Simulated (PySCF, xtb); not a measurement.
Si(H)(F)(Cl)(OMe) (CH4ClFOSi), SMILES CO[SiH](F)Cl. Other conformers were not sampled.

Harmonic wavenumbers (cm⁻¹) from GFN2-xTB (xtb) at its own minimum, in rising order: 82, 91, 135, 171, 266, 303, 550, 678, 692, 768, 832, 1128, 1135, 1173, 1412, 1473, 1475, 2396, 2972, 2981, 3004.

Problem. What does B3LYP-D3(BJ)/def2-SVP (PySCF 2.14.0) give at its own minimum? (Estimate from the structure and the level; the computed values follow.)

Solution. 38, 83, 131, 218, 294, 365, 573, 776, 840, 851, 936, 1151, 1174, 1213, 1474, 1477, 1479, 2304, 3005, 3082, 3126. Paired by order, the mean absolute difference is 56 cm⁻¹ and the zero-point energies are 33.9 and 35.2 kcal/mol.
